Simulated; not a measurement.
InMe2I (C2H6IIn). The state is a triplet with charge 0. Geometry PBE0-D4/def2-SVP, that of the neutral singlet; atoms count from 1.

```xyz
10

In    0.2949    0.2037    0.3088
C    -1.4016    1.4460   -0.1510
H    -2.3272    0.9555    0.1867
H    -1.4710    1.6078   -1.2371
H    -1.2930    2.4118    0.3595
C     0.9656   -1.7471   -0.3057
H     1.8734   -2.0113    0.2524
H     1.1870   -1.7429   -1.3838
H     0.1832   -2.4969   -0.1151
I     1.9888    1.3732    2.0854
```

In the def2 sets I, In take a core potential; there is no spin–orbit coupling. At PBE0-D4/def2-TZVP a singlet of charge 0 lies 4.33 eV below the triplet at the same geometry.

(1) Estimate the Mulliken populations from the PBE0/def2-TZVP orbitals of the program.

(2) Where does the spin sit?

(3) And the Mayer bond orders between heavy atoms (over 0.3)?

Answers

(1) 
| atom | charge (e) | spin (α − β) |
| --- | --- | --- |
| In1 | 0.20 | 1.04 |
| C2 | -0.56 | 0.20 |
| H3 | 0.17 | 0.00 |
| H4 | 0.17 | 0.00 |
| H5 | 0.16 | 0.00 |
| C6 | -0.56 | 0.20 |
| H7 | 0.16 | 0.00 |
| H8 | 0.17 | 0.00 |
| H9 | 0.17 | 0.00 |
| I10 | -0.09 | 0.55 |
Mulliken values depend strongly on the basis.

(2) Summed by element: In 1.04, C 0.41, H 0.00, I 0.55, of 2 unpaired in all. Largest on single atoms: In1 1.04, I10 0.55, C6 0.20.

(3) In1–C2 0.81 (2.15 Å); In1–C6 0.81 (2.15 Å); In1–I10 0.73 (2.72 Å).
